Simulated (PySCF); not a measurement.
Method: PySCF with B3LYP-D3(BJ)/def2-TZVP // PBE0-D3(BJ)/def2-SVP. Isolated molecules, 0 K electronic values unless said otherwise. B3LYP has the VWN-RPA correlation part, as in Gaussian. Delta-SCF ions had no search for a lower state. Excitations are Tamm–Dancoff values on a coarser integration grid. The basis has no diffuse functions, so Rydberg states are missing or too high.

Reference species (SMILES): `Clc1ccc2cccccc1-2` (neutral, multiplicity 1).

```yaml
dipole_moment: 2.35 D
vertical ionisation energy (Delta-SCF): 7.28 eV
T1 excitation (TDA): 1.84 eV
HOMO–LUMO gap: 3.09 eV
```

Changed species: `Clc1cc2cccccc-2c1`.

Problem. Predict the effect on the dipole moment, vertical ionisation energy (Delta-SCF), T1 excitation (TDA) and HOMO–LUMO gap.

Solution. the dipole moment goes up by 0.33 D, to 2.68 D; the vertical ionisation energy (Delta-SCF) rises by 0.27 eV, to 7.55 eV; the T1 excitation (TDA) increases by 0.29 eV, to 2.13 eV; the HOMO–LUMO gap rises by 0.32 eV, to 3.41 eV.
